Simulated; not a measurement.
`CB(F)[SiH3]` + `CC(=O)O` → `CB(F)OC(C)=O` + SiH₄  (cleavage of the B–Si bond)

Gas-phase electronic energies from the program, PBE0-D4/def2-TZVP geometries. CCSD(T)/CBS is the MP2 limit (def2-TZVPP, def2-QZVPP) plus CCSD(T) − MP2 in def2-TZVPP, frozen cores. This one scheme is used for every species. DFT in def2-TZVPP. B3LYP here is the variant with VWN-RPA as its local correlation; programs differ in this. Each species was taken in one conformer, which may not be the lowest.

```
             level  ΔE (eV)
          B3LYP-D4    -1.46
           ωB97X-V    -1.43
           ωB97M-V    -1.48
            B2PLYP    -1.47
            r2SCAN    -1.42
    MP2/def2-TZVPP    -1.52
CCSD(T)/def2-TZVPP    -1.48
    MP2/def2-QZVPP    -1.51
```

**Question.** What does CCSD(T)/CBS give? (Estimate.)

**Answer.** Computed: -1.45 eV. The listed levels differ from it by -0.01, 0.02, -0.03, -0.02, 0.03, -0.07, -0.03, -0.06 eV.

Largest T1 diagnostic among the species: 0.015.

The D4 term adds −0.03 eV with B3LYP and −0.02 eV with PBE0; it sums over pairs of atoms, weighted by their polarisabilities, and B3LYP, whose exchange is more repulsive, gets the larger term. From PBE to PBE0 (25 % exact exchange), in def2-TZVPP and without D4, ΔE moves by −0.08 eV. In def2-TZVPP, CCSD(T) changes the Hartree–Fock value by +0.15 eV (the triples alone add +0.01 eV) and MP2 changes it by +0.11 eV.

CCSD(T)/CBS has its own doubt, a few kJ/mol and more with outer-core shells, so smaller differences from it don't rank the levels.

Wall-clock times of runs on species here (5 to 13 atoms): PBE0-D4/def2-TZVPP single point (4 runs), 0.45 to 3.4 s each on 2 threads, plus one NVIDIA H100 GPU for one of the runs; PBE0-D4/def2-TZVP vibrational analysis (3 runs), 9 s to 2.4 min each on 2 threads. The processor was AMD EPYC 7R13 (where recorded). Some hosts and some GPUs were shared, so the times are rough. The program was a development build.
